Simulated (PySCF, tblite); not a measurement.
Isomers of C6H10FPS, one GFN2-xTB conformer each. Single-point energies are computed at PBE0/pcSseg-1 (PySCF, gas phase, no added dispersion term), electronic only.

```tsv
SMILES	GFN2-xTB relative energy (kJ/mol)
CC1=C(F)C[P@](C)(=S)C1	0.0
CC[P@@]1(=S)C=C(F)CC1	20.6
CCC1=C(F)C[P@H](=S)C1	13.9
```

Conformers: `[CH3:1][C:2]1=[C:3]([F:4])[CH2:5][P@:6]([CH3:7])(=[S:8])[CH2:9]1` with C2–C3–C5–P6 -16°, C3–C5–P6–C7 -84°, C5–P6–C9–C2 -22°, C1–C2–C9–P6 -164°; `[CH3:1][CH2:2][P@@:3]1(=[S:4])[CH:5]=[C:6]([F:7])[CH2:8][CH2:9]1` with C1–C2–P3–S4 180°, C2–P3–C5–C6 105°, C5–C6–C8–C9 13°, C6–C8–C9–P3 -14°, C2–P3–C9–C8 -97°; `[CH3:1][CH2:2][C:3]1=[C:4]([F:5])[CH2:6][P@H:7](=[S:8])[CH2:9]1` with C1–C2–C3–C4 114°, C3–C4–C6–P7 -17°, C4–C6–P7–S8 151°, C6–P7–C9–C3 -24°, C2–C3–C9–P7 -163°.

What does PBE0/pcSseg-1 give for the same structures?

```csv
SMILES,PBE0/pcSseg-1 E (Eh),PBE0/pcSseg-1 (kJ/mol),GFN2-xTB (kJ/mol),point group
CC1=C(F)C[P@](C)(=S)C1,-1073.35766,0.0,0.0,C1
CC[P@@]1(=S)C=C(F)CC1,-1073.34981,20.6,20.6,C1
CCC1=C(F)C[P@H](=S)C1,-1073.34073,44.5,13.9,C1
```

Both levels put the same isomer lowest; measured from each level's own lowest isomer, the values differ by up to 30.6 kJ/mol (CCC1=C(F)C[P@H](=S)C1: 13.9 against 44.5). 

Which frontier levels, dipoles and rotational constants go with these structures?

```csv
SMILES,"HOMO (eV, PBE0/pcSseg-1)",LUMO (eV),dipole (D),"A, B, C (MHz)"
CC1=C(F)C[P@](C)(=S)C1,-6.57,0.10,3.87,"2142, 736.8, 679.1"
CC[P@@]1(=S)C=C(F)CC1,-6.39,-0.50,4.77,"1571, 898.0, 728.7"
CCC1=C(F)C[P@H](=S)C1,-6.78,-0.10,3.65,"2089, 678.8, 546.1"
```

What happens when harmonic zero-point energies from GFN2-xTB frequencies are added?

```csv
SMILES,ZPE (kJ/mol),electronic (kJ/mol),with ZPE (kJ/mol)
CC1=C(F)C[P@](C)(=S)C1,379.4,0.0,0.0
CC[P@@]1(=S)C=C(F)CC1,384.4,20.6,25.7
CCC1=C(F)C[P@H](=S)C1,380.6,44.5,45.7
```

The zero-point energies span 5.0 kJ/mol. The order is unchanged.

Cost: 3 of the runs behind this (PBE0/pcSseg-1 NMR shielding; inputs of 19 atoms) needed 36 s to 2.2 min of wall time each, on one thread (processor not recorded).
